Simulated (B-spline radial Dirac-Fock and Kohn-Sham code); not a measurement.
**Relativistic shifts of the levels of Cm⁵⁺**

System: the Cm⁵⁺ ion, [Rn] 5f5.

Both columns are ΔSCF binding energies of the configuration average from an atomic code on a B-spline grid: non-relativistic Hartree-Fock with a point nucleus, and Dirac-Fock with a finite nucleus and the Coulomb interaction alone, averaged over the two j levels with weights 2j+1.

```
shell  Hartree-Fock (eV)  Dirac-Fock (eV)  shift (eV)  shift (%)
   1s           110440.3         129157.4   +18717.10     +16.95
   2s            19520.4          24726.2    +5205.74     +26.67
   2p            18888.9          20688.8    +1799.93      +9.53
   3s             5097.6           6445.1    +1347.56     +26.44
   3p             4786.7           5304.4     +517.67     +10.81
   3d             4212.0           4179.2      -32.74      -0.78
   4s             1399.6           1771.3     +371.67     +26.55
   4p             1252.8           1389.0     +136.14     +10.87
   4d              980.3            966.4      -13.98      -1.43
   4f              600.0            553.0      -47.02      -7.84
   5s              370.8            463.3      +92.45     +24.93
   5p              309.8            338.5      +28.62      +9.24
   5d              200.8            192.8       -7.93      -3.95
   5f              78.83            68.58      -10.25     -13.00
   6s              101.5            120.9      +19.41     +19.12
   6p              80.13            84.77       +4.63      +5.78
```

Relativity binds 1s, 2s, 2p, 3s, 3p, 4s, 4p, 5s, 5p, 6s, 6p more strongly, among those listed most of all 2s in relative terms, and 3d, 4d, 4f, 5d, 5f more weakly, because the contracted s and p shells screen the nucleus better.

Values without a named source are computed, but for edge energies of neutral atoms, which are taken from tables.
